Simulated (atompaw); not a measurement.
**Plane-wave convergence, PAW (atompaw) potential for lithium (Li)**

atompaw 4.2.0.5 input, output lines left out:

```
Li 3
GGA-PBE loggrid 1500 logderivrange -6 5 276
2 2 0 0 0 0
2 0 0
2 1 1
0 0 0
v
v
v
1
3.00 2.85 2.15 1.55
n
y
4.3
n
custom polynom vanderbiltortho besselshape
bessel
0.65
0.95
3.00
3.00
```

The pseudo-atom Hamiltonian at the reference potential is diagonalised in spherical Bessel functions j_l(qr) that vanish at 20 bohr, with q² up to the cutoff. All-electron valence levels (Ry): 1s -3.9215, 2s -0.2460, 2p -0.1149.

Question: How do the lowest levels (Ry) of each channel move with the cutoff, and are there ghosts?

Answer:

```tsv
cutoff (Ry)	s #1	s #2	s #3	p #1	p #2	d #1	f #1	Σ f·Δε (mRy)
8	-1.5922	-0.1675	0.0016	-0.1149	0.0165	0.0208	0.0791	4658.6
18	-2.7628	-0.2273	-0.0137	-0.1149	0.0165	0.0208	0.0791	2317.4
40	-3.6589	-0.2451	-0.0176	-0.1149	0.0165	0.0208	0.0791	525.1
60	-3.8515	-0.2459	-0.0177	-0.1149	0.0165	0.0208	0.0791	139.9
110	-3.9197	-0.2460	-0.0177	-0.1149	0.0165	0.0208	0.0791	3.6
180	-3.9212	-0.2460	-0.0177	-0.1149	0.0165	0.0208	0.0791	0.5
400	-3.9215	-0.2460	-0.0177	-0.1149	0.0165	0.0208	0.0791	0.0
```

Result: no extra level below or beside the all-electron valence levels (s, p, d, f tested); 10 mRy is reached at 100 Ry and 1 mRy at 140 Ry.

The atompaw run behind this took 0.46 s of wall time on one thread (processor not recorded).
